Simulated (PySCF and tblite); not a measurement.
Values are calculated unless marked as measured or tabulated.
**Rearrangement: stationary points, barriers and rates**

System: C8H13 (charge +1), numbered as in [CH2:1]=[CH:2][C+:3]1[CH2:4][C@@H:5]([CH3:6])[C@@H:7]1[CH3:8].

Motion: shift of H on C8 from C8 to C3. Geometries: GFN2-xTB; energies: PBE0/pcSseg-1 + D3(BJ), IEF-PCM chloroform; zero-point and thermal terms from GFN2-xTB harmonic modes (soft modes blended into free rotors). Rate constants are transition-state-theory values, counting equivalent paths, without tunnelling. (PySCF 2.14 with density fitting, tblite 0.8.)

```tsv
point	symmetry	E(GFN2) kcal/mol	E(DFT) kcal/mol	ZPE change kcal/mol	lowest mode cm⁻¹
start	C1	0.0	0.0	0.00	51
saddle	C1	21.0	23.5	-0.42	602i
end	C1	15.8	17.0	0.76	33
```

| Quantity | Value |
| --- | --- |
| Electronic barrier | 23.5 kcal/mol |
| Barrier with zero-point energy | 23.1 kcal/mol |
| ΔH‡ (298 K) | 22.4 kcal/mol |
| ΔS‡ (298 K, symmetry apart) | -5.4 cal/(mol K) |
| Paths | 1 equivalent path |
| End point | a different minimum |
| Mean lifetime of the start against this motion at 298 K | 17 h |
| Launched as | `OMP_NUM_THREADS=1 python ens_run.py task.json out` |

```
T/K  ΔG‡ kcal/mol      k s⁻¹  ΔG kcal/mol  k back s⁻¹
200          23.5  8.2×10⁻¹⁴         17.9     2.9×10⁶
250          23.7   9.1×10⁻⁹         18.0       5×10⁷
298          24.0   1.7×10⁻⁵         18.1     3.1×10⁸
350          24.2     0.0052         18.2     1.3×10⁹
400          24.5       0.33         18.4     3.6×10⁹
```

ΔG and ΔG‡ leave out symmetry numbers and mirror images; rates count paths: 1 out, 1 back.

DFT energies on a tight-binding saddle of a bond shift can be off by several kcal/mol. The ion is treated without a counter-ion.
